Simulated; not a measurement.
`C=N[SiH](N)Cl` + `C[NH][GeH3]` → `C=N[SiH2]N` + `C[NH][GeH2][Cl]`  (redistribution)

Calculated with an electronic-structure code (gas phase, PBE0-D4/def2-TZVP geometries, no zero-point term in ΔE). CBS: MP2 limit from def2 TZ/QZ plus the TZ coupled-cluster correction, frozen cores. Functionals use def2-TZVPP. HSE06 is defined as in plane-wave codes. For Ge outer-core shells are correlated without core-valence functions, which leaves a few kJ/mol of doubt a bond. Scalar relativity is left out up to krypton. Each species was taken in one conformer, which may not be the lowest.

| level | ΔE (kJ/mol) |
| --- | --- |
| r2SCAN-D4 | 23.8 |
| PBE0-D4 | 22.6 |
| HSE06-D4 | 22.3 |
| HF/def2-TZVPP | 14.3 |

What does CCSD(T)/CBS give? (Best estimate.)

Computed: +23.3 kJ/mol. The listed levels differ from it by 0.5, -0.7, -1.0, -9.0 kJ/mol.

Largest T1 diagnostic among the species: 0.012.

From BLYP to BHLYP (50 % exact exchange), in def2-TZVPP and without D4, ΔE moves by +3.1 kJ/mol. The D4 term adds +3.1 kJ/mol with B3LYP and +1.5 kJ/mol with PBE0; it sums over pairs of atoms, weighted by their polarisabilities, and B3LYP, whose exchange is more repulsive, gets the larger term.

B3LYP here is the variant with VWN-RPA as its local correlation; programs differ in this.

CCSD(T)/CBS has its own doubt, a few kJ/mol and more with outer-core shells, so smaller differences from it don't rank the levels.

Wall times of runs on species here (10 atoms): PBE0-D4/def2-TZVPP single point (4 runs), 2.3 to 4 s each; PBE0-D4/def2-TZVP vibrational analysis (4 runs), 1.8 to 2.8 min each. They ran on 2 to 4 threads of various Arm Neoverse and Intel Xeon processors (where recorded). Some hosts were shared with other jobs. The program was a development build.
